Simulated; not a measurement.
The numbers below are computed, except where a source is named.
Species: Md4+. Configuration: [Hg] 5f11 6p5.5 7s0.5 (fractional occupations, a model configuration). Level of theory: Dirac Kohn-Sham, Wu-Cohen GGA, spin-unpolarised, spherical densities, point nucleus; open shells fill j = l - 1/2 first (a radial shooting solver on a logarithmic mesh with Libxc functionals).

X-ray form factor f0, the Fourier transform of the density (f0(0) = 97):

sin(theta)/lambda (1/angstrom)  f0 (electrons)
0.05                                    96.160
0.1                                     93.788
0.15                                    90.257
0.2                                     86.013
0.25                                    81.451
0.3                                     76.871
0.4                                     68.364
0.5                                     61.183
0.6                                     55.289
0.8                                     46.305
1                                       39.716
1.25                                    33.445
1.5                                     28.418
2                                       20.775

The run behind this took 0.27 s of wall time on one thread (processor not recorded).
